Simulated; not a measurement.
Results of a calculation; reference values are marked as such.
Tc3+, configuration [Kr] 4d3 5p1 (not the ground configuration). Code: a radial shooting solver on a logarithmic mesh with Libxc functionals. Model: scalar-relativistic Kohn-Sham, exchange-only r2SCAN, spin-unpolarised, spherical densities, finite nucleus; meta-GGA in the generalised Kohn-Sham scheme; Fermi nuclear charge, rms radius 4.4112 fm.

Unscreened Slater integrals over Kohn-Sham orbitals (hartree). Empty in this configuration: 5s.

F0(5p,5p): 0.29765
F2(5p,5p): 0.16387
F0(5p,4d): 0.36258
F2(5p,4d): 0.11705
G1(5p,4d): 0.046934
G3(5p,4d): 0.041018
F0(5p,4p): 0.37377
F2(5p,4p): 0.092888
G0(5p,4p): 0.018929
G2(5p,4p): 0.024717
F0(5p,4s): 0.37724
G1(5p,4s): 0.026843
F0(5p,5s): 0.31740
G1(5p,5s): 0.21134
F0(4d,4d): 0.61646
F2(4d,4d): 0.31281
F4(4d,4d): 0.20600
F0(4d,4p): 0.68530
F2(4d,4p): 0.34199
G1(4d,4p): 0.42872
G3(4d,4p): 0.26333
F0(4d,4s): 0.70681
G2(4d,4s): 0.31402
F0(4d,5s): 0.40989
G2(4d,5s): 0.072773
F0(4p,4p): 0.78444
F2(4p,4p): 0.41490
F0(4p,4s): 0.81786
G1(4p,4s): 0.55764
F0(4p,5s): 0.42564
G1(4p,5s): 0.032903
F0(4s,4s): 0.85670
F0(4s,5s): 0.43029
G0(4s,5s): 0.021877
F0(5s,5s): 0.34393

Derived for the open shells (J is the average intra-shell exchange parameter used in DFT+U). 4d: Racah B = F2/49 - 5 F4/441 = 0.004048 hartree, C = 35 F4/441 = 0.01635 hartree, C/B = 4.04, F4/F2 = 0.659, J = (F2 + F4)/14 = 0.03706 hartree. 5p: J = F2/5 = 0.03277 hartree.

The calculation behind this took 0.13 s on one thread (processor not recorded).
